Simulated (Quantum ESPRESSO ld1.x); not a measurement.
The run below uses ld1.x (Quantum ESPRESSO 7.5).

```
 &input
    zed=93.0,
    iswitch=1,
    rel=2,
    dft='PZ',
    config='[Ar] 3d10 4s2 4p5 5s0 4d0 5p0 4f0',
    rel_dist='energy',
    lsmall=.true.,
    prefix='ld1',
    max_out_wfc=37,
    file_charge='ld1.rho',
 /
```

Command: `OMP_NUM_THREADS=1 ld1.x < ld1.in > ld1.out`

It prints, in part:

```
     Program LD1 v.7.5 starts

     --------------------------- All-electron run ----------------------------

     dirac relativistic calculation

     atomic number is 93.00
     dft =PZ   lsd =0 sic =0 latt =0  beta=0.20 tr2=1.0E-14
     Exchange-correlation= PZ
                           (   1   1   0   0   0   0   0)
     mesh =2143 r(mesh) =  99.82319 a.u. xmin = -8.00 dx = 0.00800
     1 Ry =  13.60569312 eV, c = 137.03599908

     n l j   nl                  e(Ry)          e(Ha)          e(eV)
     Spin orbit split results
     1 0 0.5 1S 1( 2.00)     -8982.4728     -4491.2364   -122212.7688
     2 0 0.5 2S 1( 2.00)     -1883.6967      -941.8483    -25628.9990
     2 1 0.5 2P 1( 2.00)     -1826.3752      -913.1876    -24849.1005
     2 1 1.5 2P 1( 4.00)     -1528.9182      -764.4591    -20801.9916
     3 0 0.5 3S 1( 2.00)      -649.6986      -324.8493     -8839.6000
     3 1 0.5 3P 1( 2.00)      -624.5504      -312.2752     -8497.4411
     3 1 1.5 3P 1( 4.00)      -553.2953      -276.6477     -7527.9662
     3 2 1.5 3D 1( 4.00)      -515.0786      -257.5393     -7008.0011
     3 2 2.5 3D 1( 6.00)      -500.4993      -250.2497     -6809.6404
     4 0 0.5 4S 1( 2.00)      -311.9439      -155.9720     -4244.2136
     4 1 0.5 4P 1( 2.00)      -300.8108      -150.4054     -4092.7392
     4 1 1.5 4P 1( 3.00)      -276.5103      -138.2551     -3762.1138
     5 0 0.5 5S 1( 0.00)      -182.4717       -91.2359     -2482.6546
     4 2 1.5 4D 1( 0.00)      -259.9462      -129.9731     -3536.7488
     4 2 2.5 4D 1( 0.00)      -254.9251      -127.4625     -3468.4325
     5 1 0.5 5P 1( 0.00)      -177.0272       -88.5136     -2408.5780
     5 1 1.5 5P 1( 0.00)      -165.9469       -82.9734     -2257.8222
     4 3 2.5 4F 1( 0.00)      -236.1869      -118.0934     -3213.4862
     4 3 3.5 4F 1( 0.00)      -234.5712      -117.2856     -3191.5041
     Averaged results
     1 0     1S 1( 2.00)     -8982.4728     -4491.2364   -122212.7688
     2 0     2S 1( 2.00)     -1883.6967      -941.8483    -25628.9990
     2 1     2P 1( 6.00)     -1628.0705      -814.0353    -22151.0279
     3 0     3S 1( 2.00)      -649.6986      -324.8493     -8839.6000
     3 1     3P 1( 6.00)      -577.0470      -288.5235     -7851.1245
     3 2     3D 1(10.00)      -506.3310      -253.1655     -6888.9847
     4 0     4S 1( 2.00)      -311.9439      -155.9720     -4244.2136
     4 1     4P 1( 5.00)      -284.6104      -142.3052     -3872.3223
     5 0     5S 1( 0.00)      -182.4717       -91.2359     -2482.6546
     4 2     4D 1( 0.00)      -256.9335      -128.4668     -3495.7590
     5 1     5P 1( 0.00)      -169.6403       -84.8202     -2308.0741
     4 3     4F 1( 0.00)      -235.2637      -117.6318     -3200.9250

     final scf error:  5.5E-16 reached in  19 iterations

     Etot =  -52318.190693 Ry,  -26159.095347 Ha, -711825.247321 eV

     Ekin =   65797.334893 Ry,   32898.667447 Ha,  895218.346865 eV
     Encl = -126599.719540 Ry,  -63299.859770 Ha,-1722476.933520 eV
     Eh   =    9160.380944 Ry,    4580.190472 Ha,  124633.332019 eV
     Exc  =    -676.186990 Ry,    -338.093495 Ha,   -9199.992686 eV
```

Run on one thread of a shared host, so times are rough (Intel(R) Xeon(R) Processor @ 2.60GHz): 0.68 s of CPU time, 0.71 s wall, 19 iterations on 2143 mesh points.
